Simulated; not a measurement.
Reactions of `N[B]([SiH3])[SbH2]`.

Computed with an electronic-structure code on PBE0-D4/def2-TZVP structures; ΔE is electronic, products minus reactants. CBS: MP2 limit from def2 TZ/QZ plus the TZ coupled-cluster correction, frozen cores. This one scheme is used for every species. Elements past krypton have def2 core potentials. For Ga, Sb, Sn outer-core shells are correlated without core-valence functions, which leaves a few kJ/mol of doubt a bond. Scalar relativity is left out up to krypton. One conformer a species, not always the lowest.

Q: Order these by ΔE at CCSD(T)/CBS, lowest first. (An estimate is asked.)
A. `N[B]([SiH3])[SbH2]` + `CN[SiH](O)O` → `CN([SiH3])[SiH](O)O` + `N[BH][SbH2]`
B. `N[B]([SiH3])[SbH2]` + `[SH][AlH][SH]` → `[SiH3][S][AlH][SH]` + `N[BH][SbH2]`
C. `N[B]([SiH3])[SbH2]` + `O=CO` → `O=CO[SiH3]` + `N[BH][SbH2]`
D. `N[B]([SiH3])[SbH2]` + `[NH2][Sn][OH]` → `[NH2][Sn][O][SiH3]` + `N[BH][SbH2]`
E. `N[B]([SiH3])[SbH2]` + `C=CCCl` → `C=C([SiH3])CCl` + `N[BH][SbH2]`
F. `N[B]([SiH3])[SbH2]` + `[OH][Ga]([OH])[Cl]` → `[OH][Ga]([Cl])[O][SiH3]` + `N[BH][SbH2]`

A: D (-120.3 kJ/mol), F (-107.9 kJ/mol), C (-89.2 kJ/mol), B (-71.7 kJ/mol), A (-59.0 kJ/mol), E (-7.2 kJ/mol).

Largest T1 diagnostic: 0.017, for `[NH2][Sn][OH]`.

Wall-clock times of runs on species here: PBE0-D4/def2-TZVP vibrational analysis (10 runs), 26 s to 3.4 min each. They ran on 2 to 4 threads of various AMD EPYC and Arm Neoverse processors (where recorded). Some shared hosts; development build.
